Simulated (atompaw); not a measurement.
curium: one change to a PAW (atompaw) potential, before and after

* Element: curium
* Generator: atompaw 4.2.0.5
* Type: PAW
* Functional: PBE
* Relativity: scalar-relativistic
* Frozen core: [Xe] 4f14 5d10
* Valence charge: 18
* Reference configuration: 5f7 6s2 6p6 6d0 7s0 7p0 (charge +3)
* Partial waves: 6s (bound): rc 2.30 bohr; 7s (bound, empty): rc 2.00 bohr; 6p (bound): rc 2.00 bohr; 7p (bound, empty): rc 2.30 bohr; 6d (bound, empty): rc 2.30 bohr; 6d channel at -0.7 Ry: rc 2.30 bohr; 5f (bound): rc 0.95 bohr; 5f channel at 2.55 Ry: rc 0.95 bohr
* Local potential: ultrasoft scheme with l = 4 at 0 Ry, radius 2.15 bohr
* Core correction: smooth core density matched at 2.00 bohr
* Augmentation charge: besselshape compensation charge, radius 2.20 bohr; PAW radius 2.30 bohr; waves and projectors: custom rrkj vanderbiltortho

Change: all radii scaled by about 1.28 (s 2.94, p 2.56, d 2.94, f 1.22 bohr); local potential ultrasoft scheme with l = 4 at 0 Ry, radius 2.74 bohr; augmentation besselshape compensation charge, radius 2.80 bohr; PAW radius 2.94 bohr; waves and projectors: custom rrkj vanderbiltortho; core correction smooth core density matched at 2.56 bohr.

Cutoffs: the cutoffs (Ry, on a coarse ladder) from which the occupation-weighted sum of valence levels, in a spherical-Bessel basis at the reference potential, stays within 10 and 1 mRy of its value at 400 Ry; they do not see the model core or the augmentation charge, which bear on the density cutoff.

Question: What does the change do?

Answer: The potential gets softer (160 Ry and 260 Ry → 120 Ry and 200 Ry); neither file shows a bound ghost. A larger radius leaves more room for a smooth pseudo-wave, so fewer plane waves are needed.

```csv
quantity,base,changed
"cutoff, loose",160 Ry,120 Ry
"cutoff, tight",260 Ry,200 Ry
loose cutoff by channel (10 mRy a level),"s 10 Ry, p 15 Ry, f 140 Ry","s 6 Ry, p 12 Ry, f 90 Ry"
bound ghosts,none,none
lowest overlap eigenvalue by channel,"s 0.21, p 0.21, d 0.79, f 0.97","s 0.78, p 0.59, d 0.31, f 1.00"
```

 The cutoffs see the waves, projectors and local potential, not the compensation charge or the core.

Timing: two timed runs behind this took 11 s of wall time each, on one thread (processor not recorded).
